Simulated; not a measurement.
All-electron atom: Xe32+ in [Ar] 3d3 4f1 (not the ground configuration).

All-electron calculation, scalar-relativistic Kohn-Sham, exchange-only PBE, spin-polarised, spherical densities, finite nucleus; open shells are filled with parallel spins first (spin-orbit coupling, left out, can overturn this in heavy ions); Fermi nuclear charge, rms radius 4.7859 fm. Program: a radial shooting solver on a logarithmic mesh with Libxc functionals.

Energy parts (eV):
| part | energy |
|---|---|
| total | -182348.575 |
| kinetic | 192745.449 |
| electron-nucleus | -406209.099 |
| Hartree | 34721.413 |
| exchange | -3606.338 |

Orbitals (lengths in bohr, moments of r in powers of bohr; <r^-3> diverges for s and p1/2):
| orbital | occ. | eigenvalue (eV) | <r^-3> | <r^4> |
|---|---|---|---|---|
| 1s up | 1 | -35930.23 | - | 2.434e-06 |
| 1s down | 1 | -35930.16 | - | 2.433e-06 |
| 2s up | 1 | -6876.171 | - | 0.0003974 |
| 2s down | 1 | -6864.938 | - | 0.0003958 |
| 2p up | 3 | -6336.015 | 6236 | 0.0002859 |
| 2p down | 3 | -6327.560 | 6253 | 0.0002842 |
| 3s up | 1 | -2403.676 | - | 0.01298 |
| 3s down | 1 | -2389.095 | - | 0.01305 |
| 3p up | 3 | -2231.759 | 1435 | 0.01266 |
| 3p down | 3 | -2216.762 | 1424 | 0.01276 |
| 3d up | 3 | -2008.280 | 206.8 | 0.009002 |
| 3d down | 0 | -1990.569 | 206.2 | 0.009117 |
| 4f up | 1 | -951.7590 | 18.57 | 0.1224 |
| 4f down | 0 | -941.8488 | 18.30 | 0.1242 |

The highest occupied level is 4f up at -951.76 eV. The configuration is held as typed, so some empty levels lie below it. Spin moment in Bohr magnetons: 4. The electron density at the nucleus is 2.806e+05 e/bohr^3 (large components only). The density falls to 0.001 e/bohr^3 at r = 1.18 bohr.

Cost: the run behind this took 0.13 s (wall time) on one thread (processor not recorded).
